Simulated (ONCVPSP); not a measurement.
**PBE ONCV dataset for Am, scalar-relativistic all-electron reference.**

```
Element                 : americium
Generator               : ONCVPSP 4.0.1
Type                    : optimised norm-conserving Vanderbilt (ONCV)
Functional              : PBE
Relativity              : scalar-relativistic
Frozen core             : [Xe] 4f14 5d10
Valence charge          : 17
Reference configuration : 5f7 6s2 6p6 7s2
Partial waves           : 6s+7s: rc 2.30 bohr, ncon 5, nbas 9, qcut 5.9 1/bohr, 2 projectors; 6p: rc 1.70 bohr, ncon 4, nbas 8, qcut 4.7 1/bohr, 2 projectors, debl 0.7 Ha; d scattering state at 0.27 Ha: rc 2.10 bohr, ncon 5, nbas 10, qcut 4 1/bohr, 2 projectors, debl 2.7 Ha; 5f: rc 1.70 bohr, ncon 5, nbas 10, qcut 12 1/bohr, 1 projector
Local potential         : polynomial inside 1.55 bohr (lpopt 5, dvloc0 3 Ha)
Core correction         : Teter function fitted to the true core (icmod 2), fcfact 0.45
```

In the p channel the program set the typed energies aside and used -0.840, 0.250 Ha. In the d channel the program set the typed energies aside and used 0.050, 2.750 Ha.

Poles of the logarithmic derivatives, all-electron (AE) and pseudo (PS). s: poles at -1.7, 3.3 (AE) and -1.7, 3.2, 4.0 (PS) Ha. p: poles at 1.7 (AE) and 1.6 (PS) Ha. d: poles at 2.0 (AE) and 2.0 (PS) Ha. f: poles at 0.6 (AE) and 0.6 (PS) Ha. Test radii: s 2.34, p 1.72, d 2.13, f 1.72 bohr.

- Cutoffs needed: 50 Ha and 68 Ha (the cutoffs (Ha) at which the residual kinetic energy of the hardest occupied pseudo-wave falls to 1 and 0.1 mHa per electron)
- Ghost test: no bound ghost flagged; GHOST(+) flagged for s at 104.9 eV, p at 182.8 eV
- Configuration tests: 1 of 4 tests not solved or not reliable
- rms error of d²Exc/dni dnj: 4.61 mHa without and 0.99 mHa with the model core

Timing: the ONCVPSP run behind this took 5.3 s of wall time on one thread (processor not recorded).
